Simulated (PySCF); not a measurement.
Compound: Ga(NMe2Et)H3, C4H14GaN.
Bonds: Ga1–N2, N2–C3, N2–C4, N2–C5, C5–C6. Hydrogens: H18, H19, H20 on Ga1; H7, H8, H9 on C3; H10, H11, H12 on C4; H13, H14 on C5; H15, H16, H17 on C6.

The closed-shell ground state was solved at several levels (PySCF, density fitting, gas phase). The structure is a single PBE0-D3(BJ)/def2-SVP conformer in the gas phase; no vibrational or solvent corrections. The calculation is non-relativistic and has no spin–orbit coupling, an omission that weighs most on gallium.

```tsv
level	basis functions	total energy (Eh)	HOMO (eV)	LUMO (eV)	gap (eV)	dipole (D)
PBE/pcSseg-1 (pcSseg-2 on Ga)	218	-2139.8615	-6.13	-0.19	5.94	4.66
B3LYP/pcSseg-1 (pcSseg-2 on Ga)	218	-2140.5229	-7.16	0.38	7.54	4.71
PBE/pcJ-1 (pcSseg-1 on Ga)	316	-2139.6643	-6.19	-0.15	6.04	4.76
PBE0/def2-SVPD	250	-2139.5353	-7.36	0.25	7.61	4.65
```

**Question.** What might PBE0/pcSseg-1 (pcSseg-2 on Ga) (218 basis functions) give for the same quantities?

**Answer.** Total energy -2139.9337 Eh, HOMO -7.36 eV, LUMO 0.61 eV, gap 7.97 eV, dipole 4.69 D.

**Question.** Over all these levels, which gives the widest orbital gap and which the narrowest?

**Answer.** PBE0/pcSseg-1 (pcSseg-2 on Ga) (global hybrid, 25 % exact exchange) has the widest, 7.97 eV, and PBE/pcSseg-1 (pcSseg-2 on Ga) (GGA) the narrowest, 5.94 eV. The two share the basis. From the narrowest to the widest the HOMO moves by -1.23 eV and the LUMO by +0.80 eV.

**Question.** In the pcSseg-1 (pcSseg-2 on Ga) basis, how does the gap go with the fixed share of exact exchange?

**Answer.** PBE (0 %) 5.94 eV; B3LYP (20 %) 7.54 eV; PBE0 (25 %) 7.97 eV. Each rise in the share widens the gap here.

**Question.** How far do the dipole and the HOMO energy spread over the levels?

**Answer.** The dipole runs from 4.65 to 4.76 D (mean 4.70 D) and the HOMO from -7.36 to -6.13 eV.

Wall times with 20 atoms in the input: B3LYP/pcSseg-1 Ga:pcSseg-2 NMR shielding, 2 min; PBE0/pcSseg-1 Ga:pcSseg-2 NMR shielding, 2.4 min; PBE/pcSseg-1 Ga:pcSseg-2 NMR shielding, 2.6 min; TDDFT PBE0/def2-SVPD, 3.3 min; PBE/pcJ-1 Ga:pcSseg-1 indirect spin-spin coupling, 3.5 min. They ran on one thread of Intel Xeon at 2.5 GHz. Each time covers all that its run computed. The hosts were shared with other jobs.
